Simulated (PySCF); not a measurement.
MgO, charge +2, singlet, geometry from GFN2-xTB of the parent state (such geometries of metal compounds can be far from the true shape) (a state made from the parent by changing its charge); SVWN5/6-31G* (PySCF).

The PySCF input:
```python
from pyscf import gto, scf, dft

mol = gto.M(
    atom='''
Mg   -0.00000000   -0.00000000   -0.65696814
O     0.00000000    0.00000000    0.98545221
''',
    basis='6-31g*',
    charge=2,
    verbose=4,
)

mf = dft.RKS(mol)
mf.xc = 'lda,vwn'
mf.kernel()
```

Question: Predict the main parts of the log of this PySCF run.

Answer: 
```
PySCF version 2.14.0

[INPUT] verbose = 4
[INPUT] num. atoms = 2
[INPUT] num. electrons = 18
[INPUT] charge = 2
[INPUT] spin (= nelec alpha-beta = 2S) = 0
[INPUT] symmetry False subgroup None
[INPUT] Mole.unit = angstrom
[INPUT] Symbol           X                Y                Z      unit          X                Y                Z       unit  Magmom
[...]
nuclear repulsion = 30.9305789156351
number of shells = 14
number of NR pGTOs = 78
number of NR cGTOs = 32
basis = 6-31g*
ecp = {}

******** <class 'pyscf.dft.rks.RKS'> ********
method = RKS
initial guess = minao
damping factor = 0
level_shift factor = 0
DIIS = <class 'pyscf.scf.diis.CDIIS'>
diis_start_cycle = 1
diis_space = 8
diis_damp = 0
SCF conv_tol = 1e-09
SCF conv_tol_grad = None
SCF max_cycles = 50
direct_scf = True
direct_scf_tol = 1e-13
XC library pyscf.dft.libxc version 7.1.2
    S. Lehtola, C. Steigemann, M. J. T. Oliveira, and M. A. L. Marques,  SoftwareX 7, 1–5 (2018)
XC functionals = lda,vwn
    P. A. M. Dirac,  Math. Proc. Cambridge Philos. Soc. 26, 376 (1930)
    F. Bloch,  Z. Phys. 57, 545 (1929)
    S. H. Vosko, L. Wilk, and M. Nusair,  Can. J. Phys. 58, 1200 (1980)
radial grids:
    Treutler-Ahlrichs [JCP 102, 346 (1995); DOI:10.1063/1.469408] (M4) radial grids

becke partition: Becke, JCP 88, 2547 (1988); DOI:10.1063/1.454033
pruning grids: <function nwchem_prune>
grids dens level: 3
symmetrized grids: False
atomic radii adjust function: <function treutler_atomic_radii_adjust>
small_rho_cutoff = 0
Set gradient conv threshold to 3.16228e-05
Initial guess from minao.
tot grids = 32664
init E= -273.782042889495

WARN: HOMO -0.406412601855634 == LUMO -0.406412601855631

cycle= 1 E= -272.626456032351  delta_E= 1.16  |g|= 0.212  |ddm|= 1.76
[...]
cycle= 2 E= -272.625049773999  delta_E= 0.00141  |g|= 0.239  |ddm|= 1.89
[...]
cycle= 3 E= -272.571222588283  delta_E= 0.0538  |g|= 0.256  |ddm|= 1.96
[...]
cycle= 4 E= -272.63485715124  delta_E= -0.0636  |g|= 0.108  |ddm|= 1.96
[...]
cycle= 5 E= -272.632347551267  delta_E= 0.00251  |g|= 0.153  |ddm|= 1.89
[...]
cycle= 6 E= -272.634820783253  delta_E= -0.00247  |g|= 0.109  |ddm|= 0.0436
[...]
cycle= 7 E= -272.574423806341  delta_E= 0.0604  |g|= 0.232  |ddm|= 1.96

WARN: HOMO -0.94211599429503 == LUMO -0.941257514364549

cycle= 8 E= -272.634746367256  delta_E= -0.0603  |g|= 0.11  |ddm|= 1.96
[...]
cycle= 9 E= -272.57294328737  delta_E= 0.0618  |g|= 0.245  |ddm|= 1.96
[...]
cycle= 10 E= -272.573689461624  delta_E= -0.000746  |g|= 0.238  |ddm|= 0.0069
[...]
cycle= 11 E= -272.572764270695  delta_E= 0.000925  |g|= 0.247  |ddm|= 0.00564
[...]
cycle= 12 E= -272.633867945982  delta_E= -0.0611  |g|= 0.128  |ddm|= 1.96
[...]
cycle= 13 E= -272.634739990883  delta_E= -0.000872  |g|= 0.11  |ddm|= 0.0263
[...]
cycle= 14 E= -272.633527719408  delta_E= 0.00121  |g|= 0.134  |ddm|= 1.88
[...]
cycle= 15 E= -272.631786187608  delta_E= 0.00174  |g|= 0.163  |ddm|= 0.028
[...]
cycle= 16 E= -272.572107572107  delta_E= 0.0597  |g|= 0.252  |ddm|= 1.96
[...]
cycle= 17 E= -272.634928232192  delta_E= -0.0628  |g|= 0.106  |ddm|= 1.96
[...]
cycle= 18 E= -272.633237952111  delta_E= 0.00169  |g|= 0.14  |ddm|= 0.235
[...]
cycle= 19 E= -272.634062588731  delta_E= -0.000825  |g|= 0.124  |ddm|= 0.0402
[...]
cycle= 20 E= -272.632121394198  delta_E= 0.00194  |g|= 0.156  |ddm|= 1.89
[...]
cycle= 21 E= -272.573159545339  delta_E= 0.059  |g|= 0.246  |ddm|= 1.96
[...]
cycle= 22 E= -272.63187227527  delta_E= -0.0587  |g|= 0.149  |ddm|= 1.96
[...]
cycle= 23 E= -272.572551919548  delta_E= 0.0593  |g|= 0.25  |ddm|= 1.93
[...]
cycle= 24 E= -272.580334669807  delta_E= -0.00778  |g|= 0.239  |ddm|= 0.793
[...]
cycle= 25 E= -272.572764639141  delta_E= 0.00757  |g|= 0.251  |ddm|= 0.53
[...]
cycle= 26 E= -272.572182472087  delta_E= 0.000582  |g|= 0.252  |ddm|= 0.118
[...]
cycle= 27 E= -272.572741391221  delta_E= -0.000559  |g|= 0.247  |ddm|= 0.0737
[...]
cycle= 28 E= -272.573160813831  delta_E= -0.000419  |g|= 0.252  |ddm|= 0.299
[...]
cycle= 29 E= -272.629220030997  delta_E= -0.0561  |g|= 0.195  |ddm|= 1.96
[...]
cycle= 30 E= -272.572985405665  delta_E= 0.0562  |g|= 0.254  |ddm|= 1.95
[...]
cycle= 31 E= -272.629803221198  delta_E= -0.0568  |g|= 0.184  |ddm|= 1.96
[...]
cycle= 32 E= -272.572664396831  delta_E= 0.0571  |g|= 0.253  |ddm|= 1.96
[...]
cycle= 33 E= -272.573528575092  delta_E= -0.000864  |g|= 0.249  |ddm|= 0.0573
[...]
cycle= 34 E= -272.57437350328  delta_E= -0.000845  |g|= 0.241  |ddm|= 0.0202
[...]
cycle= 35 E= -272.633931569751  delta_E= -0.0596  |g|= 0.123  |ddm|= 1.95
[...]
cycle= 36 E= -272.632675779813  delta_E= 0.00126  |g|= 0.124  |ddm|= 1.78
[...]
cycle= 37 E= -272.63377932383  delta_E= -0.0011  |g|= 0.113  |ddm|= 0.221
[...]
cycle= 38 E= -272.631245036973  delta_E= 0.00253  |g|= 0.119  |ddm|= 1.35
[...]
cycle= 39 E= -272.632220796181  delta_E= -0.000976  |g|= 0.139  |ddm|= 1.05
[...]
cycle= 40 E= -272.631347112418  delta_E= 0.000874  |g|= 0.144  |ddm|= 0.116
[...]
cycle= 41 E= -272.633586247483  delta_E= -0.00224  |g|= 0.128  |ddm|= 0.205
[...]
cycle= 42 E= -272.58281227855  delta_E= 0.0508  |g|= 0.217  |ddm|= 1.87
[...]
cycle= 43 E= -272.581202366431  delta_E= 0.00161  |g|= 0.215  |ddm|= 1.09
[...]
cycle= 44 E= -272.622525929304  delta_E= -0.0413  |g|= 0.141  |ddm|= 1.91

WARN: HOMO -0.939951705167467 == LUMO -0.93964229535426

cycle= 45 E= -272.582712977356  delta_E= 0.0398  |g|= 0.21  |ddm|= 1.94
[...]
cycle= 46 E= -272.632414667829  delta_E= -0.0497  |g|= 0.137  |ddm|= 1.85
[...]
cycle= 47 E= -272.633114914435  delta_E= -0.0007  |g|= 0.116  |ddm|=  1.1
[...]
cycle= 48 E= -272.58529658021  delta_E= 0.0478  |g|= 0.213  |ddm|=  1.9
[...]
cycle= 49 E= -272.589348158518  delta_E= -0.00405  |g|= 0.203  |ddm|= 0.955
[...]
cycle= 50 E= -272.629396194579  delta_E= -0.04  |g|= 0.136  |ddm|= 1.38
SCF not converged.
SCF energy = -272.629396194579
```

The run did not converge; its last values are not results.
